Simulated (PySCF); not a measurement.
C3H7O (SMILES C[C](C)O), doublet, geometry from GFN2-xTB. Base run: DF-HF/6-311G** run with PySCF.

PySCF was given this input:
```python
from pyscf import gto, scf

mol = gto.M(
    atom='''
C     1.308612   -0.668082    0.052672
C    -0.002269   -0.005917   -0.173843
C    -1.270293   -0.627103    0.294917
O     0.060232    1.371573   -0.290969
H     1.538362   -0.772410    1.120951
H     1.312213   -1.666400   -0.383086
H     2.095429   -0.073487   -0.403560
H    -2.131528   -0.199102   -0.221686
H    -1.429941   -0.487379    1.374245
H    -1.249572   -1.697379    0.103190
H    -0.833119    1.730179   -0.304772
''',
    basis='6-311g**',
    charge=0,
    spin=1,
    verbose=4,
)

mf = scf.UHF(mol)
mf = mf.density_fit(auxbasis='def2-universal-jkfit')
mf.kernel()
mf.analyze()
```

The base run was repeated with changes; each row names its change, and settings that it needs were set with it.

```csv
change,basis functions,E (Eh),HOMO (eV),dipole (D)
base,114,-192.54877,-8.08,1.68
basis = cc-pVDZ-DK; relativity = spin-free X2C; nucleus = Gaussian (with nucmod='G'; without mf = mf.density_fit(auxbasis='def2-universal-jkfit')),91,-192.60674,-7.98,1.60
basis = cc-pVDZ-DK; relativity = none (without mf = mf.density_fit(auxbasis='def2-universal-jkfit')),91,-192.50425,-7.98,1.60
basis = x2c-TZVPall; relativity = none (without mf = mf.density_fit(auxbasis='def2-universal-jkfit')),166,-192.56924,-8.13,1.65
basis = cc-pVTZ-DK; relativity = spin-free X2C (without mf = mf.density_fit(auxbasis='def2-universal-jkfit')),218,-192.66633,-8.09,1.60
basis = x2c-TZVPall; relativity = spin-free X2C; nucleus = Gaussian (with nucmod='G'; without mf = mf.density_fit(auxbasis='def2-universal-jkfit')),166,-192.67043,-8.13,1.65
basis = cc-pVTZ-DK; relativity = spin-free X2C; nucleus = Gaussian (with nucmod='G'; without mf = mf.density_fit(auxbasis='def2-universal-jkfit')),218,-192.66631,-8.10,1.60
basis = cc-pVDZ-DK; relativity = spin-free X2C (without mf = mf.density_fit(auxbasis='def2-universal-jkfit')),91,-192.60676,-7.98,1.60
basis = x2c-TZVPall; relativity = spin-free X2C (without mf = mf.density_fit(auxbasis='def2-universal-jkfit')),166,-192.67045,-8.13,1.65
basis = cc-pVTZ-DK; relativity = none (without mf = mf.density_fit(auxbasis='def2-universal-jkfit')),218,-192.56400,-8.10,1.60
```

Absolute energies of different levels of theory aren't comparable as measures of quality.

Open shells are given as the SCF converged; they aren't shown to be the lowest states, and a large step between rows can be another state.

Basis sets contracted for a relativistic Hamiltonian are a mismatch without it, so the rows without relativity aren't non-relativistic limits. No row has spin-orbit coupling; sets with core potentials leave out the core electrons.
